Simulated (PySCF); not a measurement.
Br$_{2}$Si, charge +1, doublet, at a GFN2-xTB geometry (a state made from the parent by changing its charge; the spin is typed, not shown lowest).

Here is a job for PySCF.
```python
from pyscf import gto, scf, dft

mol = gto.Mole()
mol.atom = '''
    Si   -0.01521577   -0.00237586    0.77983544
    Br    1.07276535   -1.63797801   -0.14008693
    Br   -1.06667904    1.63892835   -0.17184725
'''
mol.basis = '6-31g*'
mol.charge = 1
mol.spin = 1
mol.verbose = 4
mol.build()

mf = dft.UKS(mol)
mf.xc = 'b3lyp'
mf = mf.density_fit(auxbasis='def2-universal-jkfit')
mf.kernel()
```

What does this run give for the <S^2>, HOMO energy, nuclear repulsion energy, Mulliken (on the basis functions themselves) charges in atom order, total energy, number of basis functions?


The <S^2> is 0.755 and the HOMO energy is -13.47 eV. The nuclear repulsion energy is 404.7162 Eh. The Mulliken (on the basis functions themselves) charges in atom order is Si1 0.69, Br2 0.16, Br3 0.16. The total energy is -5436.9579 Eh. The number of basis functions is 82.

These values belong to the state on which the SCF converged, which isn't shown to be the lowest.
